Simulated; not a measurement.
Reaction (formal exchange of groups at the Si–C bond): `CC([SiH3])CCl` + `C=NBC` → `C=NB[SiH3]` + `CC(C)CCl`

Gas-phase electronic energies from the program, PBE0-D4/def2-TZVP geometries. CCSD(T)/CBS adds triple-zeta CCSD(T) − MP2 to the extrapolated MP2 energy (def2 sets, frozen cores). One conformer a species, not always the lowest.

| level | ΔE (kcal/mol) |
| --- | --- |
| CCSD/def2-TZVPP | 6.8 |
| MP2/CBS(def2) | 8.4 |

(1) What does CCSD(T)/CBS give? (An estimate is asked.)

Largest T1 diagnostic among the species: 0.017.

Answers

(1) Computed: +6.9 kcal/mol. The listed levels differ from it by -0.1, 1.5 kcal/mol.

From PBE to PBE0 (25 % exact exchange), in def2-TZVPP and without D4, ΔE moves by +0.7 kcal/mol.

CCSD(T)/CBS has its own doubt, a few kJ/mol and more with outer-core shells, so smaller differences from it don't rank the levels.

Wall times of runs on species here: PBE0-D4/def2-TZVP vibrational analysis (3 runs), 61 s to 5 min each. They ran on 2 to 4 threads of various Intel Xeon processors. Shared hosts; development build.
